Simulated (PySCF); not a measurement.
## Ionisation energy of U⁴⁸⁺ by level of theory

U⁴⁸⁺ [Kr] 4d8 [4d3/2^4 4d5/2^4, M_J = 4] → U⁴⁹⁺ [Kr] 4d7 [4d3/2^4 4d5/2^3, M_J = 9/2], as a difference of total energies. Computed with PySCF 2.14 in an even-tempered Gaussian basis (16 s from 6.8 bohr⁻², ratio 2.8; 14 p from 8.9 bohr⁻², ratio 2.8; 9 d from 8.9 bohr⁻², ratio 2.8; 3 f from 38 bohr⁻², ratio 3), with the two-component X2C-1e Hamiltonian. Correlated levels: [Ar] 3d10 frozen; the 90 highest virtual spinors dropped. "Screened" scales the spin-orbit matrix elements by Boettger's factors to mimic the two-electron term; Breit and QED terms are absent.

```
                    method  ionisation energy (eV)
           GHF (spin-free)                  2739.9
          GMP2 (spin-free)                  2740.4
 GHF (screened spin-orbit)                  2717.5
GMP2 (screened spin-orbit)                  2717.8
```

Breit and QED terms and the two-electron picture change are absent.

The spin-free rows relax to the high-spin LS determinant and lack the spin-orbit shift.

The labels give the starting determinants; with spin-orbit coupling the two ends relaxed to ⟨J²⟩ = 20.00, ⟨L²⟩ = 13.46, ⟨S²⟩ = 1.93 and ⟨J²⟩ = 24.75, ⟨L²⟩ = 16.51, ⟨S²⟩ = 2.62.

For comparison: 2718 ± 4 eV (theoretical estimate listed by NIST; NIST Atomic Spectra Database, ionization energies).
